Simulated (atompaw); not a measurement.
## How hard is this curium PAW (atompaw) potential?

| Quantity | Value |
| --- | --- |
| Element | curium (Cm) |
| Generator | atompaw 4.2.0.5 |
| Type | PAW |
| Functional | PBE |
| Relativity | scalar-relativistic |
| Frozen core | [Xe] 4f14 5d10 |
| Valence charge | 18 |
| Reference configuration | 5f7 6s2 6p6 6d1 7s1 7p0 (charge +1) |
| Partial waves | 6s (bound): rc 2.20 bohr; 7s (bound): rc 2.45 bohr; 6p (bound): rc 2.00 bohr; 7p (bound, empty): rc 3.00 bohr; 6d (bound): rc 3.00 bohr; 6d channel at 1.6 Ry: rc 3.00 bohr; 5f (bound): rc 1.75 bohr; 5f channel at 2 Ry: rc 1.75 bohr |
| Local potential | troulliermartins scheme with l = 4 at 0 Ry, radius 2.85 bohr |
| Core correction | smooth core density matched at 2.75 bohr |
| Augmentation charge | sinc compensation charge, radius 2.75 bohr; PAW radius 3.00 bohr; waves and projectors: custom polynom vanderbiltortho |

The pseudo-atom Hamiltonian at the reference potential is diagonalised in spherical Bessel functions j_l(qr) that vanish at 20 bohr, with q² up to the cutoff. All-electron valence levels (Ry): 6s -4.5927, 7s -0.7267, 6p -2.3797, 7p -0.4027, 6d -0.5755, 5f -0.9712.

Task: How do the lowest levels (Ry) of each channel move with the cutoff, and are there ghosts?

Result:

```csv
cutoff (Ry),s #1,s #2,s #3,p #1,p #2,p #3,d #1,d #2,f #1,Σ f·Δε (mRy)
8,-4.5775,-0.7255,-0.2180,-2.2606,-0.4024,-0.1297,-0.5732,-0.1485,-0.0805,6984.0
12,-4.5919,-0.7264,-0.2183,-2.3744,-0.4026,-0.1298,-0.5752,-0.1487,-0.0815,6262.0
18,-4.5924,-0.7267,-0.2183,-2.3793,-0.4027,-0.1298,-0.5755,-0.1488,-0.1626,5663.6
25,-4.5927,-0.7267,-0.2183,-2.3796,-0.4027,-0.1298,-0.5755,-0.1488,-0.8130,1107.8
35,-4.5927,-0.7267,-0.2183,-2.3797,-0.4027,-0.1298,-0.5755,-0.1488,-0.9626,60.1
40,-4.5927,-0.7267,-0.2183,-2.3797,-0.4027,-0.1298,-0.5755,-0.1488,-0.9663,34.2
50,-4.5927,-0.7267,-0.2183,-2.3797,-0.4027,-0.1298,-0.5755,-0.1488,-0.9673,27.0
60,-4.5927,-0.7267,-0.2183,-2.3797,-0.4027,-0.1298,-0.5755,-0.1488,-0.9698,10.0
80,-4.5927,-0.7267,-0.2183,-2.3797,-0.4027,-0.1298,-0.5755,-0.1488,-0.9709,2.4
100,-4.5927,-0.7267,-0.2183,-2.3797,-0.4027,-0.1298,-0.5755,-0.1488,-0.9711,0.6
120,-4.5927,-0.7267,-0.2183,-2.3797,-0.4027,-0.1298,-0.5755,-0.1488,-0.9711,0.3
400,-4.5927,-0.7267,-0.2183,-2.3797,-0.4027,-0.1298,-0.5755,-0.1488,-0.9712,0.0
```

Result: no extra level below or beside the all-electron valence levels (s, p, d, f tested); 10 mRy is reached at 70 Ry and 1 mRy at 100 Ry.

Run time: the atompaw run behind this needed 11 s (wall time) on one thread (processor not recorded).
